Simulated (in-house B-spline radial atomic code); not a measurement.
## RPA and G0W0 on PBEsol: the meitnerium ion Mt²⁺

Configuration [Rn] 5f14 6d5 7s2, highest spin, mean-field start PBEsol. Computed with an all-electron radial atomic-structure program (B-spline basis): all electrons, scalar-relativistic (spin-free one-electron X2C), finite nucleus, each spin shell either full or empty, empty states to l = 9 with an (l + 1/2)⁻⁴ tail; G0W0 by contour deformation at full frequency.

The configuration is carried over from the isoelectronic series.

Without the two-electron picture change, the correlation of inner shells comes somewhat too large for so heavy an element.

Command:
```bash
python run_gw.py task.json out
```
Settings (radii: box in bohr, nucleus in fm):
```
Z                        109
electrons                107
configuration            [Rn] 5f14 6d5 7s2
hamiltonian              x2c
method                   pbesol
lmax                     9
rms_radius               6.01962
spin_polarised           True
box_radius               17.55
intervals                68
ion_configuration        [Rn] 5f14 6d5 7s1
```

Time taken, with all properties: 50 s on 1 thread of Arm Neoverse N1, on a shared host.

Energies (hartree):

```json
{"term": "mean-field total", "value": "-43673.83758"}
{"term": "Hartree-Fock functional on these orbitals", "value": "-43670.05835"}
{"term": "direct second order", "value": "-12.066"}
{"term": "second-order exchange", "value": "3.0006"}
{"term": "SOSEX correction", "value": "2.7324"}
```

Q: What is the RPA correlation energy, and what remains with SOSEX?

A: RPA gives -10.475 hartree (-2.66 eV per electron); RPA + SOSEX gives -7.7423, and the second-order doubles -9.0652 hartree (no singles). SOSEX takes back 26 % of the RPA value.

Quasi-particle levels (eV):

| level | occupied | mean field | Σx - vxc | Σc | QP weight | G0W0 |
| --- | --- | --- | --- | --- | --- | --- |
| 7s down | yes | -24.024 | -1.93 | ? | ? | ? |
| 7s up | yes | -26.572 | -3.56 | -1.64 | 0.898 | -31.77 |
| 6d up | yes | -27.010 | -5.96 | -0.15 | 0.899 | -33.12 |
| 6d down | no | -23.811 | 8.20 | -3.72 | 0.896 | -19.334 |

G0W0 = mean field + (Σx - vxc) + Σc, with Σc (partial-wave tail included) taken at the quasi-particle energy. Only the outer levels were computed. Levels of low weight are left out.

Q: Where does G0W0 put 7s down?

A: At -28.376 eV, with Σc = -2.42 eV and a quasi-particle weight of 0.918.

Q: What does it cost to remove one electron (to [Rn] 5f14 6d5 7s1) by differences of total energies, each species on its own start (correlation terms add to the Hartree-Fock functional)?

A: PBEsol 27.966 eV, Hartree-Fock functional 25.499 eV, + RPA 28.930 eV, + RPA + SOSEX 27.685 eV, + second order 29.582 eV.
